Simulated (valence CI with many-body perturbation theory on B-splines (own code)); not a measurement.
Which ion has this spectrum?

A relativistic CI+MBPT calculation for an atom or ion with 49 electrons gives these levels (eV):

| J | Parity | E | g |
| --- | --- | --- | --- |
| 9/2 | odd | 0.000 | 0.82 |
| 3/2 | odd | 11.209 | 0.82 |
| 5/2 | odd | 18.644 | 0.82 |
| 11/2 | odd | 56.803 | 0.97 |
| 9/2 | odd | 62.198 | 0.98 |
| 13/2 | odd | 66.545 | 0.98 |
| 5/2 | odd | 66.867 | 1.00 |
| 7/2 | odd | 67.249 | 0.97 |
| 3/2 | odd | 67.333 | 1.21 |
| 15/2 | odd | 71.338 | 0.99 |
| 7/2 | odd | 72.865 | 1.06 |
| 5/2 | odd | 75.460 | 1.06 |
| 1/2 | odd | 75.547 | 0.20 |
| 3/2 | odd | 75.626 | 1.02 |

The energies are calculated, and their last digits are not significant.

Problem. Which is it?
A. Ts68+
B. Lv67+
C. Mc66+
D. Og69+

Solution. D. Og69+, ground level (4f5/2^3) J=9/2.

The calculation behind this needed 90 s of wall time on one thread of Intel Xeon at 2.3 GHz. The host was shared, so the time is rough.
